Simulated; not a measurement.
All-electron atom: the radium ion Ra0.375+ in 1s1.625 2s2 2p6 3s2 3p6 3d10 4s2 4p6 4d10 4f14 5s2 5p6 5d10 6s2 6p6 7s2 (fractional occupations, a model configuration). All-electron calculation, Dirac Kohn-Sham, LDA (Slater exchange, Perdew-Wang correlation), spin-unpolarised, spherical densities, point nucleus. Program: a radial shooting solver on a logarithmic mesh with Libxc functionals.

X-ray form factor f0, the Fourier transform of the density (f0(0) = 87.625):

| sin(theta)/lambda (1/angstrom) | f0 (electrons) |
|---|---|
| 0.05 | 85.947 |
| 0.1 | 82.145 |
| 0.15 | 77.855 |
| 0.2 | 73.597 |
| 0.25 | 69.477 |
| 0.3 | 65.599 |
| 0.4 | 58.734 |
| 0.5 | 52.880 |
| 0.6 | 47.786 |
| 0.8 | 39.492 |
| 1 | 33.206 |
| 1.25 | 27.108 |
| 1.5 | 22.361 |
| 2 | 16.363 |

Run time: the calculation behind this needed 0.24 s of wall time on one thread of Arm Neoverse N1. The host was shared, so the time is rough.
